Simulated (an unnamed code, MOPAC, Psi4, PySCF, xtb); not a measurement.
Noncovalent pair: C2H2 (SMILES C#C) (first 4 atoms) with H4OSi (SMILES O[SiH3]); geometry from B3LYP-D3(BJ)/def2-TZVP, rigid monomers moved along the line of their centres of mass till C1···H7 is 2.71 Å.
(charge 0, multiplicity 1):
```xyz
10

C      0.135     0.803     0.537
C      0.225    -0.389     0.456
H      0.058     1.861     0.606
H      0.309    -1.446     0.381
O     -1.126    -0.107     3.821
Si     0.165    -0.053     4.844
H     -0.937    -0.035     2.877
H      1.120    -1.162     4.589
H     -0.383    -0.178     6.210
H      0.914     1.224     4.724
```

Monomers are frozen at their geometry in the pair; levels with a basis set take the counterpoise correction. Rows marked so take none.

Correlated levels freeze the cores. CBS(a, b) extrapolates the correlation energy as X⁻³ and adds the Hartree–Fock energy of set b. Rows in 6-31G* carry no dispersion term and start afresh at each structure (6-31G* with six Cartesian d functions). The state reached by PM6 isn't checked.

Programs: unnamed code (Gaussian basis) for Hartree–Fock, density functionals and correlated methods; MOPAC for PM6 (differences of heats of formation); Psi4 for SAPT; PySCF for 6-31G* rows; xtb for the GFN methods.

```json
[
 {"level": "PM6", "interaction energy (kJ/mol)": "-4.3"},
 {"level": "GFN2-xTB", "interaction energy (kJ/mol)": "-8.3"},
 {"level": "HF/6-31G* (no counterpoise)", "interaction energy (kJ/mol)": "-12.8"},
 {"level": "HF/aug-cc-pV(T+d)Z", "interaction energy (kJ/mol)": "-7.6"},
 {"level": "PBE/def2-TZVPPD", "interaction energy (kJ/mol)": "-11.2"},
 {"level": "B3LYP/6-31G* (no counterpoise)", "interaction energy (kJ/mol)": "-15.2"},
 {"level": "wB97M-V/def2-TZVPPD", "interaction energy (kJ/mol)": "___"},
 {"level": "MP2/CBS(aug-cc-pV(D+d)Z, aug-cc-pV(T+d)Z) + ΔCCSD(T)/aug-cc-pV(D+d)Z", "interaction energy (kJ/mol)": "-12.9"},
 {"level": "SAPT0/jun-cc-pV(D+d)Z", "interaction energy (kJ/mol)": "___"}
]
```

Q: What belongs in the gaps?

A: 
- wB97M-V/def2-TZVPPD, interaction energy (kJ/mol): -13.3
- SAPT0/jun-cc-pV(D+d)Z, interaction energy (kJ/mol): -11.8

The unnamed code is an electronic-structure program.
